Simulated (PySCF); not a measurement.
The vertical singlet excitations below were computed for one of the candidates. Computed with TDDFT CAM-B3LYP/def2-SVPD, vertical, gas phase, core orbitals frozen in the response in PySCF 2.14.0, density-fitted response routines. Geometries: PBE0-D3(BJ)/def2-SVP, one conformer each.

```json
{"state": "S1", "E (eV)": "5.18", "f": "0.050"}
{"state": "S2", "E (eV)": "5.55", "f": "0.258"}
{"state": "S3", "E (eV)": "5.72", "f": "0.030"}
{"state": "S4", "E (eV)": "5.97", "f": "0.0003"}
{"state": "S5", "E (eV)": "6.66", "f": "0.012"}
{"state": "S6", "E (eV)": "6.77", "f": "0.095"}
{"state": "S7", "E (eV)": "6.99", "f": "0.134"}
{"state": "S8", "E (eV)": "7.08", "f": "0.130"}
{"state": "S9", "E (eV)": "7.18", "f": "0.0054"}
{"state": "S10", "E (eV)": "7.44", "f": "0.0083"}
```

Question: Which candidate is it? All have the formula C8H9FO.
A. `C#C[C@@H]1C[C@@H](F)/C1=C\OC`
B. `C#C/C(=C\CF)OC(=C)C`
C. `C#C[C@@H](C)[C@@]1(F)C=COC1`

Answer: B. Its S1, at 5.18 eV, is the lowest among the candidates; the nearest of the others has S1 at 5.99 eV. S1 is HOMO→LUMO (93%). Löwdin shares by element: HOMO carbon 63% or more, oxygen 18% (atoms not listed hold the other 19%); LUMO carbon 73% or more (atoms not listed hold the other 27%). At the same level the other candidates give, for their lowest levels:
- `C#C[C@@H](C)[C@@]1(F)C=COC1`: 6.31 eV (f 0.170); 6.50 eV (f 0.000); 6.71 eV (f 0.020); 6.76 eV (f 0.000); 6.78 eV (f 0.000); T1 4.07 eV; HOMO -8.21, LUMO 1.16 eV
- `C#C[C@@H]1C[C@@H](F)/C1=C\OC`: 5.99 eV (f 0.247); 6.32 eV (f 0.006); 6.45 eV (f 0.016); 6.60 eV (f 0.002); 6.66 eV (f 0.008); T1 3.90 eV; HOMO -8.04, LUMO 0.78 eV

Conformer computed: `[CH:1]#[C:2]/[C:3](=[CH:4]\[CH2:5][F:6])[O:7][C:8](=[CH2:9])[CH3:10]`: C3–C4–C5–F6 129°, C2–C3–O7–C8 -64°, C3–O7–C8–C9 -16°.
Triplets come from the Tamm–Dancoff approximation.

Timing: 3 timed runs behind this (TDDFT CAM-B3LYP/def2-SVPD; inputs of 19 atoms) took 9.4 to 13 min of wall time each, on one thread of various Arm Neoverse and Intel Xeon processors. The hosts were shared, so the times are rough.
